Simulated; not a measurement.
Consider the formal exchange of groups at the Si–Si bond: `[SiH3][Si]1([SiH3])BC1` + `[CH3][SbH][SH]` → `[CH3][Sb]([SiH3])[SH]` + `[SiH3][SiH]1BC1`.

Isolated molecules relaxed with PBE0-D4/def2-TZVP; ΔE leaves out vibrations. CCSD(T)/CBS adds triple-zeta CCSD(T) − MP2 to the extrapolated MP2 energy (def2 sets, frozen cores). Functionals use def2-TZVPP. Elements past krypton have def2 core potentials. For Sb outer-core shells are correlated without core-valence functions, which leaves a few kJ/mol of doubt a bond. Each species was taken in one conformer, which may not be the lowest.

`[SiH3][Si]1([SiH3])BC1`:

Z-matrix (Å, degrees):
```
Si
Si 1 2.333
H 1 1.487 2 109.8
H 1 1.489 2 109.8 3 119.8
H 1 1.489 2 111.3 3 -120.4
Si 2 2.322 1 116.6 3 176.0
B 2 1.927 1 117.3 3 -3.5
C 2 2.037 1 121.9 3 47.4
H 6 1.487 2 110.4 1 70.6
H 6 1.488 2 108.5 1 -169.7
H 6 1.488 2 111.4 1 -49.8
H 7 1.187 2 139.0 1 -29.7
H 8 1.089 2 134.1 1 13.7
H 8 1.090 2 92.7 1 137.3
```

`[CH3][SbH][SH]`:

```xyz
8

C     0.073    0.193    1.141
Sb    0.233   -1.345   -0.360
S    -1.313   -0.375   -1.963
H    -0.908    0.120    1.608
H     0.196    1.179    0.696
H     0.846    0.033    1.896
H     1.642   -0.658   -1.054
H    -0.769    0.853   -1.964
```

`[CH3][Sb]([SiH3])[SH]`:

Z-matrix (Å, degrees):
```
C
Sb 1 2.162
H 1 1.089 2 110.8
H 1 1.091 2 109.0 3 -120.8
H 1 1.090 2 108.2 3 120.3
Si 2 2.573 1 93.7 3 43.7
S 2 2.435 1 97.3 3 -49.7
H 6 1.490 2 108.9 1 -49.3
H 6 1.486 2 110.0 1 -169.2
H 6 1.490 2 110.8 1 70.2
H 7 1.344 2 96.5 1 53.4
```

`[SiH3][SiH]1BC1`:

Cartesian coordinates in Å:
```
Si -1.223 -1.481 -0.321
Si -0.082 0.135 0.893
B 0.411 1.905 0.350
C 1.226 0.943 -0.443
H -1.391 -0.977 -1.711
H -2.562 -1.729 0.276
H -0.478 -2.768 -0.359
H 0.342 -0.329 2.245
H 0.646 2.958 0.846
H 0.805 0.326 -1.238
H 2.308 1.017 -0.537
```

```tsv
level	ΔE (kJ/mol)	difference from CCSD(T)/CBS
PBE-D4	-14.8	6.9
PBE0-D4	-15.7	6.0
ωB97X-V	-16.8	4.9
ωB97M-V	-21.0	0.7
B2PLYP	-18.3	3.4
MP2/def2-TZVPP	-22.0	-0.3
SCS-MP2/def2-TZVPP	-19.9	1.8
CCSD(T)/def2-TZVPP	-15.7	6.0
MP2/def2-QZVPP	-25.5	-3.8
SCS-MP2/def2-QZVPP	-23.0	-1.3
CCSD(T)/CBS	-21.7	0
```

Largest T1 diagnostic among the species: 0.015.

CCSD(T)/CBS has its own doubt, a few kJ/mol and more with outer-core shells, so smaller differences from it don't rank the levels.

Wall-clock times of runs on species here (8 to 14 atoms): PBE-D4/def2-TZVPP single point (4 runs), 2.7 to 3.4 s each on 2 to 4 threads; wB97X-V/def2-TZVPP single point (4 runs), 9 to 11 s each on 2 to 4 threads; B97M-V/def2-TZVPP single point (2 runs), 12 to 14 s each on 2 threads; MP2/def2-QZVPP single point (4 runs), 21 to 33 s each on 2 to 4 threads; PBE0-D4/def2-TZVP relaxation (4 runs), 25 to 55 s each on 2 to 4 threads; CCSD(T)/def2-TZVPP single point (4 runs), 1.7 to 7.4 min each on 2 to 4 threads. They ran on various Arm Neoverse and Intel Xeon processors. The hosts were shared, and the program was a development build.
